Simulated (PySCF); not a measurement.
Compound: C4H7NSi.
SMILES with atom numbers: `[NH2:1][SiH:2]1[CH:3]=[CH:4][CH:5]=[CH:6]1` (hydrogens: H7, H8 on N1; H9 on Si2; H10 on C3; H11 on C4; H12 on C5; H13 on C6)

Computed with PySCF, PBE0-D3(BJ)/def2-SVP geometry optimisation, gas phase.

Problem. List the bond lengths, angles and torsions at this level.

Solution. 
| bond | length (pm) |
| --- | --- |
| N1–Si2 | 172.9 |
| Si2–C3 | 187.6 |
| C3=C4, C5=C6 | 134.8 |
| C4–C5 | 148.6 |
| Si2–C6 | 188.7 |
| N1–H7, N1–H8 | 101.4 |
| Si2–H9 | 149.6 |
| C3–H10, C6–H13 | 109.2 |
| C4–H11, C5–H12 | 109.6 |

Bonds in one row agree within 1 pm and their mean is given. A selection of angles:
| angle | degrees |
| --- | --- |
| Si2–N1–H7 | 119.1 |
| H7–N1–H8 | 110.7 |
| N1–Si2–C3 | 113.7 |
| N1–Si2–C6 | 120.9 |
| N1–Si2–H9 | 105.9 |
| C3–Si2–C6 | 91.9 |
| C3–Si2–H9 | 114.0 |
| C6–Si2–H9 | 110.3 |
| Si2–C3–C4 | 107.2 |
| Si2–C3–H10 | 130.2 |
| C4–C3–H10 | 122.5 |
| C3–C4–C5 | 117.0 |
| C3–C4–H11 | 123.7 |
| C5–C4–H11 | 119.4 |
| Si2–C6–H13 | 131.0 |

Torsions: N1–Si2–C3–C4 127° (anticlinal); Si2–C3–C4–C5 -2° (synperiplanar); C3–C4–C5–C6 0° (synperiplanar); C4–C5–C6–Si2 2° (synperiplanar); N1–Si2–C6–C5 -122° (anticlinal). The mirror-image conformer, all signs reversed, is as good.

N1 (silicon-bound nitrogen) has angles 119.3°, 119.1° and 110.7°, sum 349.0°, 0.23 Å off the plane of its three neighbours. The 3 C–C bonds span 1.348 Å (C3=C4, drawn double) to 1.486 Å (C4–C5, drawn single), a spread of 0.138 Å. Si2 (SiH silicon) has angles from 91.9° to 120.9°. The 5-membered ring Si2–C3–C4–C5–C6 has internal angles of 91.9° to 117.0°; it is almost planar, 0.01 Å rms from its mean plane, widest ring torsion 2°.

No frequency check. One conformer, not necessarily the lowest (H–N1–Si2–C3 166° and -53°).

The PBE0-D3(BJ)/def2-SVP geometry optimisation behind this (13 atoms in its input) took 86 s on one thread of Arm Neoverse N1, with a peak memory of 0.51 GiB. The host was shared with other jobs.
